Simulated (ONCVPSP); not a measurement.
## Pseudopotential generation for C (Z = 6): ONCV, LDA (Perdew-Wang 92), scalar-relativistic.

```json
{
  "Element": "C (Z = 6)",
  "Generator": "ONCVPSP 4.0.1",
  "Type": "optimised norm-conserving Vanderbilt (ONCV)",
  "Functional": "LDA (Perdew-Wang 92)",
  "Relativity": "scalar-relativistic",
  "Frozen core": "[He]",
  "Valence charge": "4",
  "Reference configuration": "2s1 2p3",
  "Partial waves": "2s: rc 1.25 bohr, ncon 5, nbas 9, qcut 5.9 1/bohr, local; 2p: rc 2.05 bohr, ncon 3, nbas 7, qcut 6.6 1/bohr, 2 projectors, debl 0.7 Ha",
  "Local potential": "the s channel",
  "Core correction": "Teter function fitted to the true core (icmod 2), fcfact 0.2"
}
```

All-electron outer shells of the reference configuration (LDA (PZ), scalar-relativistic, ld1.x):

```
shell  level (eV)  outermost node (bohr)  outermost maximum (bohr)
   1s     -271.65                      –                      0.18
   2s      -14.08                   0.38                      1.22
   2p       -5.82                      –                      1.19
```

(1) Estimate the cutoffs (Ha) at which the residual kinetic energy of the hardest occupied pseudo-wave falls to 1 and 0.1 mHa per electron.

(2) Does the potential have ghost states?

(3) Which valence shell sets the plane-wave cutoff?

(4) Tests: 2s2 2p2; 2s2 2p1; 2s2 2p0; 2s2 2p1.5. Which has the largest error in its energy relative to the reference configuration, and how large is it?

Answers

(1) 18 Ha and 108 Ha.

(2) No bound ghost flagged; no localised positive-energy state flagged.

(3) 2s: 18 Ha for 1 mHa per electron, against 14 Ha for 2p.

(4) 2s2 2p0, with +501 meV (all-electron minus pseudo) on +27.00 eV.

Time and hardware: the ONCVPSP run behind this needed 1.9 s of wall time on one thread (processor not recorded).
